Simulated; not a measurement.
Task: These are the eigenvalues of the occupied orbitals of an atom or ion with whole-number occupations (Ry). Calculated with a radial shooting solver on a logarithmic mesh with Libxc functionals: non-relativistic Kohn-Sham, r2SCAN, spin-polarised, spherical densities, point nucleus; meta-GGA in the generalised Kohn-Sham scheme.

orbital  eigenvalue
1s down   -10113.82
1s up     -10113.82
2s up     -1812.717
2s down   -1812.700
2p up     -1762.130
2p down   -1762.118
3s up     -482.2316
3s down   -482.2286
3p up     -456.7053
3p down   -456.7023
3d up     -409.0427
3d down   -409.0343
4s up     -133.4137
4s down   -133.4093
4p up     -120.9531
4p down   -120.9470
4d up     -97.59277
4d down   -97.58282
4f up     -64.85278
4f down   -64.84265
5s up     -32.12778
5s down   -32.10781
5p up     -26.79389
5p down   -26.77477
5d up     -17.18640
5d down   -17.16636
6s up      -5.92669
6s down    -5.75199
5f up      -5.25524
5f down    -5.21555
6p up      -4.31046
6p down    -4.09930
6d up      -1.87760
7s up      -1.36636

Which element is it, and in what charge state? The configuration may be excited. Open shells, if any, are filled with parallel spins first.

Result: Z = 107, bohrium, charge +2: Bh2+ in [Rn] 5f14 6d4 7s1. The list shows which subshells hold electrons but not how many an open one holds; the 1s level, -5056.9 hartree, gives Z - s = 100.6 by -(Z - s)^2/2, which with screening narrows Z to a few neighbours, and the depths of the outer levels then fix element, charge and occupations together.

Cost: the run behind this took 0.29 s (wall time) on one thread (processor not recorded).
